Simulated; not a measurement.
CH4BFOSi can be A, `FB1OC[SiH2]1`, or B, `F[SiH]1BCO1`.

Program: an electronic-structure code. Geometries: PBE0-D4/def2-TZVP. ΔE: electronic, gas phase. CCSD(T)/CBS adds triple-zeta CCSD(T) − MP2 to the extrapolated MP2 energy (def2 sets, frozen cores). DFT in def2-TZVPP. B3LYP here is the variant with VWN-RPA as its local correlation; programs differ in this.

A:

Z-matrix (Å, degrees):
```
C
Si 1 1.917
O 1 1.465 2 93.8
H 1 1.091 2 117.2 3 -113.5
H 1 1.091 2 117.2 3 113.5
B 2 2.016 1 69.0 3 -0.0
H 2 1.487 1 115.5 3 -115.4
H 2 1.487 1 115.5 3 115.3
F 6 1.315 2 145.2 1 180.0
```

B:

Z-matrix (Å, degrees):
```
Si
B 1 2.014
C 1 2.351 2 41.3
F 1 1.598 2 117.6 3 108.2
O 1 1.662 2 79.2 3 -1.5
H 1 1.484 2 127.0 3 -112.3
H 2 1.189 1 148.9 3 179.3
H 3 1.099 1 127.6 2 -96.9
H 3 1.099 1 124.6 2 98.3
```

(1) Which isomer does CCSD(T)/CBS put lower? Give the gap. (An estimate is asked.)

(2) Give E(B) − E(A) in kcal/mol with B3LYP-D4, r2SCAN-D4, CCSD(T)/def2-SVP, B2PLYP, B3LYP, CCSD/def2-TZVPP, CCSD(T)/def2-TZVPP. (Estimate.)

(3) Does the order hold for the free energy at 298.15 K (harmonic terms from PBE0-D4)? (Best estimate.)

Largest T1 diagnostic: 0.015.

Results:

(1) Computed: A, by 12.7 kcal/mol.

(2) The program gave: B3LYP-D4 14.3, r2SCAN-D4 14.8, CCSD(T)/def2-SVP 26.6, B2PLYP 13.9, B3LYP 14.3, CCSD/def2-TZVPP 13.4, CCSD(T)/def2-TZVPP 14.5. None reverses the order clearly.

(3) Computed: Yes: G(B) − G(A) = +12.2 kcal/mol.

From PBE to PBE0 (25 % exact exchange), in def2-TZVPP and without D4, E(B) − E(A) moves by −1.9 kcal/mol. In def2-TZVPP, CCSD(T) changes the Hartree–Fock value by +4.8 kcal/mol (the triples alone add +1.2 kcal/mol) and MP2 changes it by +3.8 kcal/mol.

Wall times of runs on species here (9 atoms): PBE0-D4/def2-TZVPP single point (2 runs), 2.6 to 3.3 s each; CCSD(T)/def2-SVP single point (2 runs), 3.1 to 4.8 s each; B3LYP-D4/def2-TZVPP single point (2 runs), 3.6 to 5.5 s each; PBE0-D4/def2-TZVP relaxation (2 runs), 25 to 29 s each; CCSD(T)/def2-TZVPP single point (2 runs), 43 s to 2.1 min each; PBE0-D4/def2-TZVP vibrational analysis (2 runs), 1.7 to 2.5 min each. They ran on 2 threads of Arm Neoverse V2 or Intel Xeon 6975P-C. The hosts were shared, and the program was a development build.
